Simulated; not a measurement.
Q: Neutral neptunium, 93 electrons, occupied as [Rn] 5f4 6d1 7s2. Method: scalar-relativistic Kohn-Sham, Slater X-alpha with alpha = 0.967, spin-polarised, spherical densities, point nucleus; open shells are filled with parallel spins first (spin-orbit coupling, left out, can overturn this in heavy ions); computed with a radial shooting solver on a logarithmic mesh with Libxc functionals. Some entries of the table are withheld. Estimate them.

| orbital | occ. | eigenvalue (hartree) | r(max) (bohr) | <1/r> (bohr^-1) |
|---|---|---|---|---|
| 1s down | 1 | -4396.118 | 0.007945 | 125.7 |
| 1s up | 1 | -4396.118 | 0.007945 | 125.7 |
| 2s up | 1 | -828.2141 | 0.04737 | 29.64 |
| 2s down | 1 | -828.2125 | 0.04737 | 29.64 |
| 2p up | 3 | -685.8211 | 0.04061 | 24.55 |
| 2p down | 3 | -685.8197 | 0.04060 | 24.55 |
| 3s up | 1 | -210.7803 | 0.1340 | 10.92 |
| 3s down | 1 | -210.7576 | 0.1340 | 10.92 |
| 3p up | 3 | -171.3197 | 0.1371 | 9.496 |
| 3p down | 3 | -171.2963 | 0.1371 | 9.497 |
| 3d up | 5 | -137.8197 | 0.1120 | 8.804 |
| 3d down | 5 | -137.8007 | 0.1120 | 8.805 |
| 4s up | 1 | -54.52672 | 0.2979 | 4.778 |
| 4s down | 1 | -54.50955 | 0.2980 | 4.778 |
| 4p up | 3 | -41.60153 | 0.3188 | 4.191 |
| 4p down | 3 | -41.58546 | 0.3188 | 4.191 |
| 4d up | 5 | -28.84052 | 0.3213 | 3.792 |
| 4d down | 5 | -28.82272 | 0.3213 | 3.792 |
| 4f up | 7 | -15.37378 | 0.2777 | 3.456 |
| 4f down | 7 | -15.34887 | 0.2777 | 3.457 |
| 5s up | 1 | -12.40260 | 0.6158 | 2.168 |
| 5s down | 1 | -12.31629 | 0.6149 | 2.176 |
| 5p up | 3 | -8.36201 | 0.6844 | 1.868 |
| 5p down | 3 | -8.25221 | 0.6829 | 1.876 |
| 5d up | 5 | -4.16501 | 0.7704 | 1.558 |
| 5d down | 5 | -4.03133 | 0.7675 | 1.567 |
| 6s up | 1 | -2.03192 | 1.297 | 0.9390 |
| 6s down | 1 | -1.88298 | 1.299 | 0.9321 |
| 6p up | 3 | -1.03380 | 1.544 | 0.7494 |
| 6p down | 3 | -0.90582 | 1.554 | 0.7367 |
| 5f up | 4 | -0.36379 | (1) | 1.024 |
| 5f down | 0 | -0.21736 | (2) | 1.011 |
| 7s up | 1 | -0.20738 | 3.192 | 0.3436 |
| 7s down | 1 | -0.16078 | 3.383 | 0.3151 |
| 6d up | 1 | -0.16064 | 2.199 | 0.4604 |
| 6d down | 0 | -0.08621 | 2.307 | 0.4104 |

A: 
(1) 5f up r(max) (bohr): 0.9869
(2) 5f down r(max) (bohr): 0.9821

Run time: the calculation behind this needed 0.27 s on one thread (processor not recorded).
